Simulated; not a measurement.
The numbers below are computed, except where a source is named.
Bh35+, 72 electrons, occupied as [Kr] 4d10 4f14 5s2 5p(1/2: 1, 3/2: 4) 5d(3/2: 4, 5/2: 1) (not the ground configuration). Level of theory: Dirac Kohn-Sham, relativistic LDA (MacDonald-Vosko exchange, VWN5 correlation), spin-unpolarised, spherical densities, finite nucleus; Fermi nuclear charge, rms radius 5.97 fm (estimated from 0.836 A^(1/3) + 0.57 fm) (a radial shooting solver on a logarithmic mesh with Libxc functionals).

Normalised radial functions P(r) = r R(r) (large component), r in bohr:

r,5s1/2,5p1/2,5d3/2
0.0007903,0.2417,0.0617,0.0001
0.001029,0.2761,0.0759,0.0003
0.00134,0.3113,0.0935,0.0004
0.001745,0.3452,0.1156,0.0007
0.002254,0.3735,0.1426,0.0013
0.002935,0.3926,0.1778,0.0023
0.003821,0.3943,0.2221,0.0041
0.004976,0.3690,0.2769,0.0074
0.006428,0.3081,0.3406,0.0131
0.00837,0.1980,0.4149,0.0237
0.0109,0.0353,0.4904,0.0427
0.01408,-0.1639,0.5491,0.0746
0.01833,-0.3793,0.5669,0.1295
0.02387,-0.5390,0.5007,0.2167
0.03108,-0.5491,0.3082,0.3436
0.04015,-0.3361,-0.0130,0.4995
0.05228,0.1100,-0.4231,0.6582
0.06808,0.6050,-0.7363,0.7304
0.08864,0.7890,-0.6928,0.5912
0.1145,0.3768,-0.1654,0.1698
0.1491,-0.5104,0.6525,-0.4722
0.1942,-1.1034,1.0853,-0.9593
0.2528,-0.6214,0.5404,-0.8114
0.3266,0.6802,-0.6948,0.0565
0.4252,1.7093,-1.6701,1.1570
0.5537,1.5892,-1.5902,1.6204
0.7153,0.8138,-0.8561,1.2169
0.9314,0.2160,-0.2453,0.5108
1.213,0.0266,-0.0335,0.1100
1.579,0.0013,-0.0018,0.0104

5s1/2: eigenvalue -1607.7 eV, 4 radial nodes at r = 0.0114, 0.0494, 0.129, 0.288 bohr, <r> = 0.475 bohr, 90 % of the charge inside 0.665 bohr. 5p1/2: eigenvalue -1510.9 eV, 3 radial nodes at r = 0.0398, 0.121, 0.285 bohr, <r> = 0.481 bohr, 90 % of the charge inside 0.677 bohr. 5d3/2: eigenvalue -1181.5 eV, 2 radial nodes at r = 0.123, 0.322 bohr, <r> = 0.557 bohr, 90 % of the charge inside 0.789 bohr.

Time and hardware: the run behind this took 0.17 s on one thread (processor not recorded).
